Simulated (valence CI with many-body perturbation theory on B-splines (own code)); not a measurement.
## Fr XXXVIII: E2, M1 decay

Calculated by valence CI with perturbative core correlation (CI+MBPT): four valence electrons over a frozen Dirac-Fock core [Kr] 4d10, radial functions for each j: 7 s, 7 p, 7 d, 7 f, 4 g, 2 h, with the one-electron correlation potential Σ1, the two-electron term Σ2, the three-electron term Σ3, Breit, model QED; selected CI, second order for the rest, scaled by the run's own slope (own B-spline code, finite nucleus).

No measured spectrum was set against this ion. As an estimate, large intervals hold to a few tenths of a per cent, small ones and those within an open d or f shell to about a per cent. Excitations out of the core, of the other parity, are not computed and may begin above about 222 eV (a cautious bound); beyond it only levels of the ground parity were kept, without lifetimes.

Lines 1 to 50 of 120 in falling wavelength, among levels below 222.23 eV, chosen from the decays that carry over 1 % of a level's rate. Wavelengths and rates use the calculated energies. Electric multipoles are in the length gauge, E1 and E2 with the static RPA response of the core. Weak lines are less certain than strong ones. Lines between different terms over intervals too small for the method are left out, as are lines whose strength nearly cancels. Where a level lies close to another of its J and parity, the split of strength between their lines is uncertain.

Levels are named by their leading jj configuration (3d3/2^4 stands for four electrons in 3d with j = 3/2), which in mixed levels can hold well under half, so a name can repeat and another be missing. Letters in brackets count levels of one name in rising energy.

| λ vac (Å) | Upper | Lower | Type | A (s⁻¹) | Branch % |
| --- | --- | --- | --- | --- | --- |
| 13420 | (4f5/2^3 4f7/2) J=8 | (4f5/2^3 4f7/2) J=7 | M1 | 5.28e+00 | 100.0 |
| 8505 | (4f5/2^3 4f7/2) J=7 | (4f5/2^3 4f7/2) J=6 [a] | M1 | 4.06e+01 | 100.0 |
| 8068 | (4f5/2^3 4f7/2) J=2 [b] | (4f5/2^3 4f7/2) J=3 [a] | M1 | 1.78e+01 | 1.1 |
| 7575 | (4f5/2^2 4f7/2^2) J=0 [a] | (4f5/2^2 4f7/2^2) J=1 [a] | M1 | 7.80e+01 | 2.2 |
| 7110 | (4f5/2^3 4f7/2) J=2 [a] | (4f5/2^3 4f7/2) J=1 [a] | M1 | 3.78e+01 | 1.1 |
| 6152 | (4f5/2^3 4f7/2) J=3 [a] | (4f5/2^3 4f7/2) J=4 [a] | M1 | 8.81e+01 | 2.7 |
| 4309 | (4f5/2^2 4f7/2^2) J=6 [b] | (4f5/2^2 4f7/2^2) J=5 [b] | M1 | 5.75e+01 | 1.0 |
| 4225 | (4f5/2^3 4f7/2) J=2 [b] | (4f5/2^3 4f7/2) J=1 [a] | M1 | 5.61e+01 | 3.4 |
| 3530 | (4f5/2^2 4f7/2^2) J=5 [c] | (4f5/2^2 4f7/2^2) J=4 [a] | M1 | 5.32e+02 | 6.8 |
| 3434 | (4f5/2^3 4f7/2) J=4 [a] | (4f5/2^3 4f7/2) J=5 [a] | M1 | 2.15e+02 | 2.5 |
| 3433 | (4f5/2^2 4f7/2^2) J=0 [a] | (4f5/2^3 4f7/2) J=1 [b] | M1 | 1.44e+02 | 4.1 |
| 3413 | (4f5/2^2 4f7/2^2) J=9 | (4f5/2^2 4f7/2^2) J=8 [a] | M1 | 2.18e+02 | 3.1 |
| 3393 | (4f5/2^3 4f7/2) J=6 [a] | (4f5/2^3 4f7/2) J=5 [a] | M1 | 1.01e+03 | 100.0 |
| 3239 | (4f5/2^4) J=0 | (4f5/2^3 4f7/2) J=1 [a] | M1 | 7.30e-01 | 16.8 |
| 3239 | (4f5/2^2 4f7/2^2) J=2 [c] | (4f5/2^3 4f7/2) J=1 [b] | M1 | 4.54e+02 | 3.4 |
| 3173 | (4f5/2^2 4f7/2^2) J=5 [a] | (4f5/2^3 4f7/2) J=4 [b] | M1 | 4.32e+02 | 4.2 |
| 2875 | (4f5/2^2 4f7/2^2) J=5 [b] | (4f5/2^3 4f7/2) J=4 [b] | M1 | 3.87e+02 | 5.5 |
| 2706 | (4f5/2^2 4f7/2^2) J=5 [a] | (4f5/2^2 4f7/2^2) J=6 [a] | M1 | 1.21e+02 | 1.2 |
| 2644 | (4f5/2^3 4f7/2) J=4 [b] | (4f5/2^3 4f7/2) J=3 [b] | M1 | 1.18e+03 | 31.5 |
| 2511 | (4f5/2^2 4f7/2^2) J=8 [b] | (4f5/2^2 4f7/2^2) J=7 [a] | M1 | 6.21e+02 | 15.0 |
| 2486 | (4f5/2^2 4f7/2^2) J=5 [b] | (4f5/2^2 4f7/2^2) J=6 [a] | M1 | 9.21e+01 | 1.3 |
| 2397 | (4f5/2^2 4f7/2^2) J=3 [b] | (4f5/2^3 4f7/2) J=4 [b] | M1 | 1.77e+02 | 4.6 |
| 2380 | (4f5/2^2 4f7/2^2) J=4 [a] | (4f5/2^3 4f7/2) J=5 [b] | M1 | 2.82e+02 | 1.8 |
| 2325 | (4f5/2^4) J=2 | (4f5/2^4) J=4 | E2 | 3.37e-02 | 100.0 |
| 2312 | (4f5/2^3 4f7/2) J=5 [b] | (4f5/2^3 4f7/2) J=6 [a] | M1 | 2.10e+02 | 7.7 |
| 2293 | (4f5/2^3 4f7/2) J=5 [b] | (4f5/2^3 4f7/2) J=4 [a] | M1 | 1.00e+03 | 36.7 |
| 2238 | (4f5/2^3 4f7/2) J=4 [c] | (4f5/2^3 4f7/2) J=5 [b] | M1 | 1.53e+02 | 1.7 |
| 2219 | (4f5/2^3 4f7/2) J=4 [b] | (4f5/2^3 4f7/2) J=3 [a] | M1 | 6.67e+02 | 17.8 |
| 2100 | (4f5/2^3 4f7/2) J=1 [a] | (4f5/2^4) J=2 | M1 | 2.79e+03 | 100.0 |
| 2056 | (4f5/2^3 4f7/2) J=1 [b] | (4f5/2^4) J=0 | M1 | 3.55e+03 | 76.5 |
| 1937 | (4f5/2^2 4f7/2^2) J=4 [b] | (4f5/2^3 4f7/2) J=4 [b] | M1 | 5.66e+02 | 6.3 |
| 1905 | (4f5/2^2 4f7/2^2) J=5 [b] | (4f5/2^3 4f7/2) J=5 [b] | M1 | 2.32e+03 | 33.1 |
| 1801 | (4f5/2^2 4f7/2^2) J=6 [a] | (4f5/2^3 4f7/2) J=6 [a] | M1 | 1.59e+03 | 9.0 |
| 1799 | (4f5/2^3 4f7/2) J=6 [b] | (4f5/2^3 4f7/2) J=5 [b] | M1 | 5.39e+02 | 30.4 |
| 1791 | (4f5/2^3 4f7/2) J=1 [b] | (4f5/2^3 4f7/2) J=2 [b] | M1 | 2.83e+02 | 6.1 |
| 1772 | (4f5/2^2 4f7/2^2) J=7 [a] | (4f5/2^3 4f7/2) J=7 | M1 | 3.15e+03 | 32.0 |
| 1769 | (4f5/2^3 4f7/2) J=5 [a] | (4f5/2^4) J=4 | M1 | 7.94e+03 | 100.0 |
| 1703 | (4f5/2^2 4f7/2^2) J=8 [a] | (4f5/2^3 4f7/2) J=8 | M1 | 4.97e+03 | 66.5 |
| 1698 | (4f5/2^3 4f7/2) J=3 [a] | (4f5/2^4) J=2 | M1 | 1.07e+03 | 32.9 |
| 1631 | (4f5/2^3 4f7/2) J=4 [b] | (4f5/2^3 4f7/2) J=4 [a] | M1 | 9.58e+02 | 25.6 |
| 1628 | (4f5/2^2 4f7/2^2) J=2 [a] | (4f5/2^3 4f7/2) J=2 [b] | M1 | 1.17e+03 | 8.1 |
| 1621 | (4f5/2^3 4f7/2) J=2 [a] | (4f5/2^4) J=2 | M1 | 3.26e+03 | 98.8 |
| 1609 | (4f5/2^2 4f7/2^2) J=4 [a] | (4f5/2^3 4f7/2) J=3 [b] | M1 | 3.96e+03 | 24.6 |
| 1577 | (4f5/2^2 4f7/2^2) J=6 [b] | (4f5/2^2 4f7/2^2) J=6 [a] | M1 | 7.14e+02 | 12.7 |
| 1568 | (4f5/2^2 4f7/2^2) J=3 [a] | (4f5/2^3 4f7/2) J=2 [b] | M1 | 4.67e+02 | 3.2 |
| 1543 | (4f5/2^3 4f7/2) J=4 [c] | (4f5/2^3 4f7/2) J=3 [b] | M1 | 1.27e+02 | 1.4 |
| 1512 | (4f5/2^3 4f7/2) J=3 [b] | (4f5/2^4) J=2 | M1 | 7.51e+03 | 87.6 |
| 1511 | (4f5/2^2 4f7/2^2) J=8 [a] | (4f5/2^3 4f7/2) J=7 | M1 | 2.50e+03 | 33.4 |
| 1502 | (4f5/2^2 4f7/2^2) J=2 [a] | (4f5/2^3 4f7/2) J=3 [b] | M1 | 2.37e+03 | 16.4 |
| 1476 | (4f5/2^2 4f7/2^2) J=2 [b] | (4f5/2^3 4f7/2) J=2 [b] | M1 | 4.91e+03 | 44.3 |

The run behind this needed 3.6 min of wall time on one thread of Intel Xeon at 2.3 GHz. The host was shared, so the time is rough.
